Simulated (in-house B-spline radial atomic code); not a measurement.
RPA and G0W0 for B⁴⁺, 1s1, highest spin, as one setting changes: the share of exact exchange in the PBE hybrid start. A dash marks a level of low quasi-particle weight. Computed with a B-spline radial code for spherical atoms: all electrons, non-relativistic, point nucleus, each spin shell either full or empty, empty states to l = 9 with an (l + 1/2)⁻⁴ tail; G0W0 by contour deformation at full frequency.

Relativity, left out, deepens the 1s level by about Z⁴α²/8 hartree.

With one electron the exact correlation energy is zero, so what RPA and GW give is self-correlation.

| share of exact exchange in the PBE hybrid start | mean-field level (eV) | G0W0 level (eV) | RPA correlation (Eh) |
| --- | --- | --- | --- |
| 0 | -308.58 | 1s up -339.73 | -0.0228 |
| 0.1 | -311.75 | 1s up -339.77 | -0.02258 |
| 0.2 | -314.92 | 1s up -339.81 | -0.022365 |
| 0.3 | -318.10 | 1s up -339.84 | -0.022155 |
| 0.4 | ? | ? | ? |
| 0.5 | -324.46 | 1s up -339.90 | -0.021749 |
| 0.6 | -327.65 | 1s up -339.93 | -0.021552 |
| 0.7 | -330.84 | 1s up -339.96 | -0.021361 |
| 0.8 | -334.03 | 1s up -339.98 | -0.021173 |
| 0.9 | ? | ? | ? |
| 1 | -340.42 | 1s up -340.02 | -0.020809 |

Q: What belongs in the row for 0.4?

A: mean-field level (eV): -321.28; G0W0 level (eV): 1s up -339.88; RPA correlation (Eh): -0.021949.

Q: What belongs in the row for 0.9?

A: mean-field level (eV): -337.23; G0W0 level (eV): 1s up -340.00; RPA correlation (Eh): -0.020989.

Q: At what share of exact exchange does G0W0 leave the highest level unchanged?

A: Near 0.99, where the shift changes sign (-2.778 eV at 0.9, +0.400 eV at 1).

Timing: 11 timed runs behind this took 0.5 s of wall time each, on one thread (processor not recorded).
